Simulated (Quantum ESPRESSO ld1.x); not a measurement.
The numbers below are computed, except where a source is named.
U V, 88 electrons, occupied as [Xe] 4f14 5d10 5f2.5 6s1.5 6p6 (fractional occupations, a model configuration). Code: ld1.x of Quantum ESPRESSO 7.5. Model: Dirac Kohn-Sham, revPBE, spin-unpolarised, spherical densities, point nucleus; open shells fill j = l - 1/2 first.

Unscreened Slater integrals over Kohn-Sham orbitals (cm^-1). Large and small components are both included. Empty in this configuration: 5f7/2.

F0(5f5/2,5f5/2): 150380
F2(5f5/2,5f5/2): 75231
F4(5f5/2,5f5/2): 49053
F0(5f5/2,6p3/2): 123160
F2(5f5/2,6p3/2): 56177
G2(5f5/2,6p3/2): 37607
G4(5f5/2,6p3/2): 27972
F0(5f5/2,6p1/2): 133170
G2(5f5/2,6p1/2): 48599
F0(5f5/2,6s1/2): 141400
G3(5f5/2,6s1/2): 46920
F0(5f5/2,5f7/2): 148900
F2(5f5/2,5f7/2): 74459
F4(5f5/2,5f7/2): 48532
G2(5f5/2,5f7/2): 74384
G4(5f5/2,5f7/2): 48492
G6(5f5/2,5f7/2): 35540
F0(6p3/2,6p3/2): 110400
F2(6p3/2,6p3/2): 60923
F0(6p3/2,6p1/2): 116230
G2(6p3/2,6p1/2): 60709
F0(6p3/2,6s1/2): 120570
G1(6p3/2,6s1/2): 72601
F0(6p3/2,5f7/2): 122460
F2(6p3/2,5f7/2): 56496
G2(6p3/2,5f7/2): 38696
G4(6p3/2,5f7/2): 28647
F0(6p1/2,6p1/2): 123650
F0(6p1/2,6s1/2): 129320
G1(6p1/2,6s1/2): 89190
F0(6p1/2,5f7/2): 132250
G4(6p1/2,5f7/2): 35779
F0(6s1/2,6s1/2): 136160
F0(6s1/2,5f7/2): 140280
G3(6s1/2,5f7/2): 47391
F0(5f7/2,5f7/2): 147460
F2(5f7/2,5f7/2): 73748
F4(5f7/2,5f7/2): 48062
F6(5f7/2,5f7/2): 35219

Run time: the run behind this took 0.94 s on one thread (processor not recorded).
